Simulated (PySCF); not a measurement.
Working out the ionisation energy of Pd

Pd [Kr] 4d10 (1S) → Pd⁺ [Kr] 4d9 (2D). Calculation: PySCF 2.14, in ANO-RCC-VTZP (7s6p4d2f1g, 68 functions); the spin-free X2C one-electron Hamiltonian (Gaussian nucleus). Frozen: [Ar] 3d10. Energies in hartree (1 hartree = 27.21139 eV):

| part | Pd (lower) | Pd⁺ (upper) |
| --- | --- | --- |
| UHF | -5042.584669 | -5042.353554 |
| CCSD correlation | -0.620849 | -0.552374 |
| (T) | -0.022283 | -0.014755 |

What does Hartree-Fock give?

(-5042.353554) − (-5042.584669) = 0.231115 hartree = 6.289 eV.

What do CCSD and CCSD(T) give?

The CCSD correlation energies differ by 0.068475 hartree = 1.863 eV and the triples by 0.007528 hartree = 0.205 eV, so CCSD gives 8.152 eV and CCSD(T) 8.357 eV.

Measured between the centres of the two terms (NIST): 8.512 eV, so CCSD(T) (valence and next inner shell) is off by -0.155 eV.

What remains against the reference includes basis incompleteness, the frozen core and higher excitations.
